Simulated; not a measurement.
`O/C=N/[SiH2]Cl` and `BN=CO` differ in one atom or group.

PBE0-D4/def2-TZVP geometries, multiplicity 1. Each molecule was computed in one conformer, which needn't be the lowest.

| property | `O/C=N/[SiH2]Cl` |
| --- | --- |
| HOMO energy (ωB97M-V/def2-TZVPP) / eV | -10.48 |
| HOMO–LUMO gap (PBE0/def2-TZVPP) / eV | 7.76 |
| HOMO energy (PBE0/def2-TZVPP) / eV | -8.16 |
| HOMO–LUMO gap (PBE/def2-TZVPP) / eV | 5.26 |
| LUMO energy (B3LYP/def2-TZVPP) / eV | -0.66 |
| LUMO energy (ωB97M-V/def2-TZVPP) / eV | 1.84 |

(1) What does the change do to each property? (Best estimate.)

Answers

(1) The calculation gave: 
| property | `BN=CO` | shift |
| --- | --- | --- |
| HOMO energy (ωB97M-V/def2-TZVPP) / eV | -10.05 | 0.43 |
| HOMO–LUMO gap (PBE0/def2-TZVPP) / eV | 7.66 | -0.10 |
| HOMO energy (PBE0/def2-TZVPP) / eV | -7.82 | 0.34 |
| HOMO–LUMO gap (PBE/def2-TZVPP) / eV | 5.42 | 0.16 |
| LUMO energy (B3LYP/def2-TZVPP) / eV | -0.41 | 0.25 |
| LUMO energy (ωB97M-V/def2-TZVPP) / eV | 1.65 | -0.19 |

With PBE0 the HOMO rises by 0.34 eV and the LUMO rises by 0.24 eV, so the gap narrows by about 0.10 eV. PBE moves the HOMO by 0.20 eV and ωB97M-V by 0.43 eV.

B3LYP here is the variant with VWN-RPA as its local correlation; programs differ in this.

Positive LUMOs are unbound, so they and the gaps depend on the basis.

Wall times of runs on species here (8 to 9 atoms): PBE0-D4/def2-TZVPP single point (2 runs), 2.3 to 3.5 s each on 2 to 4 threads; PBE0-D4/def2-TZVP vibrational analysis, 2 min on 2 threads. They ran on Arm Neoverse N1 or Intel Xeon Platinum 8375C. The hosts were shared, and the program was a development build.
